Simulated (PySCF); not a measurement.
HGa (SMILES [GaH]), singlet, geometry from GFN2-xTB (such geometries of metal compounds can be far from the true shape).

The PySCF input:
```python
from pyscf import gto, scf

mol = gto.Mole()
mol.atom = '''
    Ga   -0.00000000   -0.00000000   -0.05952365
    H     0.00000000    0.00000000    1.84523317
'''
mol.basis = '3-21g'
mol.verbose = 4
mol.build()

mf = scf.RHF(mol)
mf.kernel()
mf.analyze()
```

Q: Predict the number of basis functions from HF/3-21G (PySCF).

A: 24

Q: What is the computed HOMO-LUMO gap (HF/3-21G)?

A: 8.56 eV

Q: Predict the nuclear repulsion energy from HF/3-21G.

A: 8.6124 Eh

Q: What is the computed HOMO energy (HF/3-21G)?

A: -7.81 eV

Q: Give the total energy at the level HF/3-21G.

A: -1914.3563 Eh

Q: Give the dipole moment at the level HF/3-21G.

A: 0.60 D
